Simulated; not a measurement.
Reactions of FGaH₂S (`[F][GaH][SH]`).

Program: an electronic-structure code. Geometries: PBE0-D4/def2-TZVP. ΔE: electronic, gas phase. CCSD(T)/CBS adds triple-zeta CCSD(T) − MP2 to the extrapolated MP2 energy (def2 sets, frozen cores). This one scheme is used for every species. DFT in def2-TZVPP. B3LYP here is the variant with VWN-RPA as its local correlation; programs differ in this. For Ga, Ge, Se outer-core shells are correlated without core-valence functions, which leaves a few kJ/mol of doubt a bond. Scalar relativity is left out up to krypton. One conformer a species, not always the lowest.

| reaction | ωB97X-V (kJ/mol) | r2SCAN-D4 (kJ/mol) | B3LYP-D4 (kJ/mol) | CCSD/CBS(def2) (kJ/mol) | CCSD(T)/CBS(def2) (kJ/mol) |
| --- | --- | --- | --- | --- | --- |
| `[F][GaH][SH]` + `F[SiH2][SeH]` → `[F][Ga]([SH])[SeH]` + `F[SiH3]` | -30 | -29 | -34 | -33 | -33 |
| `[F][GaH][SH]` + `C[CH2][GeH]([SiH3])[Cl]` → `C[CH2][Ga]([F])[SH]` + `[SiH3][GeH2][Cl]` | 5 | 4 | 3 | 1 | 1 |
| `[F][GaH][SH]` + `CC(C)N` → `CC(C)[NH][GaH][F]` + H₂S | 47 | 50 | 45 | 43 | 42 |
| `[F][GaH][SH]` + `[SH][GaH][Cl]` → `[SH][GaH][SH]` + `[F][GaH][Cl]` | 5 | 5 | 5 | 4 | 4 |
| `[F][GaH][SH]` + `CB([SiH3])[SiH3]` → `[SiH3][GaH][SH]` + `CB(F)[SiH3]` | -86 | -88 | -91 | -90 | -90 |
| `[F][GaH][SH]` + `C=CSC=O` → `C=[CH][GaH][F]` + `O=CSS` | 105 | 113 | 103 | 102 | 103 |
| `[F][GaH][SH]` + `CCCCCS` → `[CH3][Ga]([F])[SH]` + `CCCCS` | -39 | -43 | -42 | -46 | -46 |
| `[F][GaH][SH]` + `C#C` → `C#[C][GaH][SH]` + H–F | 59 | 57 | 57 | 47 | 45 |
| `[F][GaH][SH]` + H₂Se → `[F][GaH][SeH]` + H₂S | -11 | -11 | -13 | -14 | -13 |

Largest T1 diagnostic: 0.017, for `O=CSS`.

Wall-clock times of runs on species here (2 to 18 atoms): PBE0-D4/def2-TZVPP single point (27 runs), 0.15 to 14 s each on 2 to 4 threads, plus one NVIDIA H100 GPU for 3 of the runs; PBE0-D4/def2-TZVP vibrational analysis (24 runs), 1.2 s to 4.7 min each on 2 to 4 threads, plus one NVIDIA H100 GPU for 2 of the runs. They ran on various AMD EPYC, Arm Neoverse and Intel Xeon processors (where recorded). Some hosts and some GPUs were shared with other jobs. The program was a development build.
